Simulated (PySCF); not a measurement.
Polarisability and C₆ of At⁻ (astatine, charge -1)

[Rn], closed-shell 1S. All numbers are calculated (PySCF 2.14, scalar relativity by spin-free X2C-1e, in aug-cc-pVTZ-DK3 (9s8p6d3f, 84 functions)). Coupled (time-dependent) response in atomic units; α is the mean over directions.

```tsv
method	mean α (bohr³)	C₆ (like pair)	S(−4)
r2SCAN0	73.61	1215	1146
```

S(−4) is the Cauchy moment in α(ω) = α(0) + S(−4) ω² + …

α(iu) at r2SCAN0:

```json
{"u (hartree)": "0", "α(iu) (bohr³)": "73.61"}
{"u (hartree)": "0.0500", "α(iu) (bohr³)": "70.90"}
{"u (hartree)": "0.100", "α(iu) (bohr³)": "64.25"}
{"u (hartree)": "0.200", "α(iu) (bohr³)": "48.52"}
{"u (hartree)": "0.300", "α(iu) (bohr³)": "35.94"}
{"u (hartree)": "0.500", "α(iu) (bohr³)": "21.02"}
{"u (hartree)": "0.750", "α(iu) (bohr³)": "12.43"}
{"u (hartree)": "1.00", "α(iu) (bohr³)": "8.274"}
{"u (hartree)": "1.50", "α(iu) (bohr³)": "4.550"}
{"u (hartree)": "2.00", "α(iu) (bohr³)": "2.945"}
{"u (hartree)": "3.00", "α(iu) (bohr³)": "1.561"}
{"u (hartree)": "5.00", "α(iu) (bohr³)": "0.6596"}
```

A single London oscillator, α(iu) = α/(1 + u²/ω²), gives C₆ = (3/4) ω α². Matching the computed C₆ needs ω = 4 × 1215 / (3 × 73.61²) = 0.299 hartree.

For an ion, C₆ is the dispersion term alone; charge-induced terms of lower order in 1/R come first.

Spin-orbit coupling, which splits the p, d and f shells strongly at this Z, is absent.
